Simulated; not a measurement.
Reaction (ligand exchange at a B–C bond): `C#C[BH][ZnH]` + CH₃OH → `CO[BH][ZnH]` + `C#C`

Isolated molecules relaxed with PBE0-D4/def2-TZVP; ΔE leaves out vibrations. CCSD(T)/CBS adds triple-zeta CCSD(T) − MP2 to the extrapolated MP2 energy (def2 sets, frozen cores). This one scheme is used for every species. DFT in def2-TZVPP. Scalar relativity is left out up to krypton. Each species was taken in one conformer, which may not be the lowest.

```
       species  LDA (SPW92) energy (Eh)
`C#C[BH][ZnH]`              -1878.27482
         CH₃OH               -114.83507
 `CO[BH][ZnH]`              -1916.52120
         `C#C`                -76.62047
```

**Question.** Work out ΔE.

**Answer.** ΔE = (-1916.52120) + (-76.62047) − (-1878.27482) − (-114.83507) = -0.03178 Eh = -83.4 kJ/mol. CCSD(T)/CBS gives -83.6 kJ/mol.

Largest T1 diagnostic among the species: 0.016.

In def2-TZVPP, CCSD(T) changes the Hartree–Fock value by −6.8 kJ/mol (the triples alone add −0.4 kJ/mol) and MP2 changes it by −6.0 kJ/mol. At CCSD(T), def2-SVP lies −15.0 kJ/mol from the extrapolated value and def2-TZVPP −1.2 kJ/mol. Leaving LDA and LC-ωPBE aside and taking each functional with its dispersion term where it has one, the values, not all of them listed here, spread over 15.4 kJ/mol, from CAM-B3LYP-D4 to revPBE-D4. LDA lies −10.1 kJ/mol from PBE without D4.

Wall-clock times of runs on species here (4 to 9 atoms): CCSD(T)/def2-SVP single point (2 runs), 0.25 to 0.55 s each on 2 threads; PBE0-D4/def2-TZVP vibrational analysis (4 runs), 6 s to 1.8 min each on 2 to 4 threads. The processor was Arm Neoverse V2 (where recorded). Some hosts were shared with other jobs. The program was a development build.
